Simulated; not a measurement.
Exchange energies: the exact (Fock) value of the Kohn-Sham orbitals and density-functional approximations, as 100 (|E| - |E exact|)/|E exact|, negative where the magnitude is too small. Species: Zn7+ [Ar] 3d5; Tb4+ [Xe] 4f7; Po4+ [Hg]. Method: non-relativistic Kohn-Sham, LDA (Slater exchange, Perdew-Wang correlation), spin-polarised, spherical densities, point nucleus; computed with a radial shooting solver on a logarithmic mesh with Libxc functionals. Every spin shell is full or empty, so the densities are truly spherical. Functionals are evaluated on that one density, not self-consistently.

[
 {"functional": "exact (hartree)", "Zn7+": "-65.3573", "Tb4+": "-241.301", "Po4+": "-371.948"},
 {"functional": "LDA", "Zn7+": "-6.38", "Tb4+": "-4.20", "Po4+": "-3.74"},
 {"functional": "PBEsol", "Zn7+": "-2.91", "Tb4+": "-1.93", "Po4+": "-1.78"},
 {"functional": "PW86", "Zn7+": "+0.06", "Tb4+": "-0.22", "Po4+": "-0.42"},
 {"functional": "OPTX", "Zn7+": "+0.60", "Tb4+": "+1.67", "Po4+": "+1.94"},
 {"functional": "B86b", "Zn7+": "-0.03", "Tb4+": "+0.08", "Po4+": "-0.02"},
 {"functional": "G96", "Zn7+": "+0.21", "Tb4+": "+0.51", "Po4+": "+0.45"},
 {"functional": "revTPSS", "Zn7+": "-0.78", "Tb4+": "-0.84", "Po4+": "-0.91"},
 {"functional": "r2SCAN", "Zn7+": "-0.06", "Tb4+": "-0.09", "Po4+": "-0.20"},
 {"functional": "MVS", "Zn7+": "-0.08", "Tb4+": "+0.12", "Po4+": "+0.06"}
]

Time and hardware: 3 timed runs behind this needed 0.2 to 0.39 s of wall time each, on one thread (processor not recorded).
